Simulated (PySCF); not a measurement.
NMR data sheet: C3H12Si4

* Formula: C3H12Si4
* SMILES: [SiH3][Si@H]1CC=C[SiH2][SiH2]1
* InChI: InChI=1S/C3H12Si4/c4-7-3-1-2-5-6-7/h1-2,7H,3,5-6H2,4H3/t7-/m1/s1
* Point group of the computed structure: C1
* Degrees of unsaturation: 2
* Carbon signals: 3
* Proton signals: 10

Bonds (- single, = double, # triple, : aromatic): Si1-Si2, Si2-C3, C3-C4, C4=C5, C5-Si6, Si6-Si7, Si7-Si2. Si1 carries H8, H9, H10; Si2 carries H11; C3 carries H12, H13; C4 carries H14; C5 carries H15; Si6 carries H16, H17; Si7 carries H18, H19. Stereochemistry as in [SiH3][Si@H]1CC=C[SiH2][SiH2]1. H12, H16, H18 are cis to Si1 on the ring; H13, H17, H19 are trans to Si1 on the ring.

- shielding tensors at PBE0/pcSseg-1 (GIAO)
- structure optimised with GFN2-xTB
- run in PySCF 2.14
- fast rotation and ring inversion assumed for equivalent nuclei, relativity neglected, isolated molecule, one conformer

Referencing at the same level of theory: TMS for 1H and 13C and 29Si.

| carbon | δC, type | δH (multiplicity) | HMBC from (2–3 bonds) | span of the C tensor (ppm) |
| --- | --- | --- | --- | --- |
| C3 | 18.6, CH2 | H12 2.21 (m); H13 1.53 (m) | H14, H15, H11, H8/H9/H10, H19, H18 | 34 |
| C4 | 159.5, CH | 7.24 (m) | H15, H17, H16, H11, H12, H13 | 260 |
| C5 | 123.1, CH | 5.95 (m) | H14, H17, H16, H19, H18, H12, H13 | 220 |

Other nuclei:
| atoms | nucleus | environment | δ (ppm) | σ (ppm) |
| --- | --- | --- | --- | --- |
| H17 | 1H | hydrogen on a silicon bonded to C, Si, in a 6-membered ring | 4.26 | 27.46 |
| H16 | 1H | hydrogen on a silicon bonded to C, Si, in a 6-membered ring | 4.24 | 27.48 |
| H11 | 1H | hydrogen on a silicon bonded to C, 2 Si, in a 6-membered ring | 4.15 | 27.57 |
| H8/H9/H10 | 1H | hydrogen on a silicon bonded to Si | 3.46 | 28.25 |
| H19 | 1H | hydrogen on a silicon bonded to 2 Si, in a 6-membered ring | 3.45 | 28.27 |
| H18 | 1H | hydrogen on a silicon bonded to 2 Si, in a 6-membered ring | 3.20 | 28.51 |
| Si2 | 29Si | silicon bonded to C, 2 Si, H, in a 6-membered ring | -88.9 | 438.1 |
| Si6 | 29Si | silicon bonded to C, Si, 2 H, in a 6-membered ring | -97.3 | 446.4 |
| Si1 | 29Si | silicon bonded to Si, 3 H | -113.9 | 463.0 |
| Si7 | 29Si | silicon bonded to 2 Si, 2 H, in a 6-membered ring | -130.6 | 479.7 |

1. Carbon types of the structure: 2 × CH, 1 × CH2, leaving 8 H on heteroatoms.
2. δC 159.5, 123.1: alkene CH; as expected for a trigonal carbon in a double bond.
3. δC 18.6: allylic sp3 CH2 bonded to Si.
4. δH 7.24, 5.95: hydrogen on an alkene CH; olefinic region.
5. δH 4.26, 4.24: hydrogen on a silicon bonded to C, Si, in a 6-membered ring.
6. δH 2.21, 1.53: hydrogen on an allylic sp3 CH2 bonded to Si; allylic position.

Shifts are as computed. Against solution values, carbons near 30 ppm lie about +3 ppm off and those near 130 ppm about +5 ppm. Of 1211 compounds with measured shifts, 218 miss one by over three times the rms of a fit or turn the order of signals round; such compounds aren't used in these exercises. No couplings were computed; multiplicities are counted from neighbouring protons, with m where these are inequivalent, close in shift, in a saturated or five-membered ring or joined by F or P, and br s for small geminal =CH2 splittings.

Timing: the PBE0/pcSseg-1 NMR shielding run behind this (19 atoms in its input) took 54 s (wall time) on one thread of Arm Neoverse V1, with a peak memory of 0.93 GiB. The host was shared, so the time is rough.
